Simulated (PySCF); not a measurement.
# Mayer bond orders and bond lengths

Species: 2-vinylpyridine, C7H7N.
SMILES with atom numbers: `[CH2:1]=[CH:2][c:3]1[cH:4][cH:5][cH:6][cH:7][n:8]1` (hydrogens: H9, H10 on C1; H11 on C2; H12 on C4; H13 on C5; H14 on C6; H15 on C7)

Geometry (GFN2-xTB, Å), atoms numbered from 1 in this order:
```
atom  x, y, z in Å
C1     2.7853    0.1070    0.3997
C2     1.7725   -0.6805    0.0609
C3     0.3883   -0.2246   -0.0072
C4    -0.6329   -1.1083   -0.3690
C5    -1.9346   -0.6450   -0.4249
C6    -2.1848    0.6838   -0.1187
C7    -1.1050    1.4842    0.2288
N8     0.1375    1.0523    0.2838
H9     2.6106    1.1407    0.6429
H10    3.7995   -0.2507    0.4431
H11    1.9323   -1.7222   -0.1858
H12   -0.4018   -2.1376   -0.6007
H13   -2.7422   -1.3081   -0.7024
H14   -3.1849    1.0874   -0.1481
H15   -1.2441    2.5296    0.4757
```

Bond orders from the PBE0/pcSseg-1 density (PySCF). One conformer (not necessarily the lowest) at the GFN2-xTB geometry, without solvent, vibrations or thermal averaging.

(1) How far do the computed orders between heavy atoms stray from the drawn ones?

(2) Give the Mayer order of every bond between heavy atoms, beside its length.

Results:

(1) The largest departure is 0.207, at C3–C4 (drawn aromatic, 1.293), counting aromatic bonds as 1.5. The bonds drawn aromatic range from 1.29 to 1.53.

(2) 
| bond | drawn as | length (Å) | Mayer order |
| --- | --- | --- | --- |
| C1–C2 | double | 1.327 | 1.943 |
| C2–C3 | single | 1.459 | 1.056 |
| C3–C4 | aromatic | 1.398 | 1.293 |
| C4–C5 | aromatic | 1.383 | 1.442 |
| C5–C6 | aromatic | 1.386 | 1.422 |
| C6–C7 | aromatic | 1.388 | 1.375 |
| C7–N8 | aromatic | 1.317 | 1.526 |
| N8–C3 | aromatic | 1.333 | 1.451 |

By pair of heavy elements: C–C: lowest C2–C3 (1.056, 1.459 Å), highest C1–C2 (1.943, 1.327 Å). C–N: lowest N8–C3 (1.451, 1.333 Å), highest C7–N8 (1.526, 1.317 Å).

Q: And the bonds to hydrogen?

A: C–H: 0.93 to 0.97 (7 bonds).

Q: Sum the orders of all bonds at each heavy atom with more than one neighbour and set the sums beside the valence in the SMILES.

A: C1 3.821 (drawn 4), C2 3.971 (drawn 4), C3 3.800 (drawn 4), C4 3.706 (drawn 4), C5 3.837 (drawn 4), C6 3.763 (drawn 4), C7 3.876 (drawn 4), N8 2.977 (drawn 3). Orders between atoms that aren't bonded are not in these sums.

For a closed shell the Mayer order of atoms A and B is Σ (PS)μν (PS)νμ over the basis functions μ on A and ν on B, with P the density and S the overlap matrix.

The PBE0/pcSseg-1 NMR shielding run behind this (15 atoms in its input) took 23 s of wall time on one thread (processor not recorded).
